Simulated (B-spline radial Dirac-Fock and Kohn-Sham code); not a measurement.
# No³⁺: non-radiative channels of the 4s vacancy

System: No³⁺, [Rn] 5f13.

The run's input, task.json:

```json
{"items": [{
  "Z": 102,
  "q": 3,
  "cfg": [[1, 0, 2], [2, 0, 2], [2, 1, 6], [3, 0, 2], [3, 1, 6], [3, 2, 10], [4, 0, 2], [4, 1, 6], [4, 2, 10], [4, 3, 14], [5, 0, 2], [5, 1, 6], [5, 2, 10], [5, 3, 13], [6, 0, 2], [6, 1, 6]],
  "A": 259,
  "rrms": 5.8989,
  "do": ["binding", "quiet", "decay"],
  "holes": ["K", "L1", "L2", "L3", "M1", "M2", "M3", "M4", "M5", "N1", "N2", "N3", "N4", "N5", "N6", "N7"]
}]}
```

Run with: `python xray_run.py task.json out`

Model: one-electron (LDA, Dirac) transition rates at Dirac-Fock energies. Program: a radial B-spline solver. Kinetic energies are configuration averages from the vacuum level; the two-hole energies are estimated from single-hole states.

```tsv
transition	kinetic energy (eV)	width (meV)	share (%)
N1-N3O1	69.68	755	5.8
N1-N2P3	137.0	218	1.7
N1-N2O6	145.0	1130	8.7
N1-N2O7	147.7	1230	9.4
N1-N3O2	158.1	961	7.4
N1-N3O3	270.1	661	5.1
N1-N4O1	394.2	348	2.7
N1-N3O4	401.0	533	4.1
N1-N3O5	418.0	657	5.0
N1-N5O1	468.3	477	3.7
N1-N6N7	–	335	2.6
N1-N7N7	–	299	2.3
N1-N6O1	–	417	3.2
N1-N7O1	–	536	4.1
N1-N6O3	–	316	2.4
N1-N7O3	–	306	2.3
```

A dash stands for an energy that rests on an unreliable hole state.

Coster-Kronig rates are the weakest part of this model and often come out 1.5 to 2.5 times too large. The listed channels hold 70 % of the non-radiative rate. Summed by principal shells, of 13.0 eV in all: NNO 75.7 %, NNP 10.5 %, NNN 8.7 %, NOO 4.3 %, NOP 0.7 %.

Values without a named source are computed, but for edge energies of neutral atoms, which are taken from tables.
